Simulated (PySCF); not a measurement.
Excitations are Tamm–Dancoff values on a coarser integration grid.

H5BOSi, SMILES `B[SiH2]O` (charge 0, multiplicity 1)

Calculation: TPSSh-D3(BJ)/def2-TZVPD // CAM-B3LYP-D3(BJ)/def2-TZVPD (PySCF).

- HOMO: -7.31 eV
- dipole moment: 0.291 e·Å
- LUMO: -2.83 eV
- HOMO–LUMO gap: 4.48 eV
- S1 excitation (TDA): 3.97 eV
- S1 oscillator strength: 0.007
- T1 excitation (TDA): 3.04 eV
- S1–T1 gap (TDA): 0.93 eV
- total energy: -392.6529 Ha
- cost: about 7 core-minutes (a rough figure)

```xyz
8

B      1.3408     0.3420     0.0065
Si    -0.4625    -0.5200    -0.0966
O     -1.7470     0.5125    -0.2308
H      2.3170    -0.3361    -0.0870
H      1.5075     1.5068     0.1971
H     -0.5850    -1.3619     1.1267
H     -0.5662    -1.4112    -1.2721
H     -1.8047     1.2679     0.3563
```
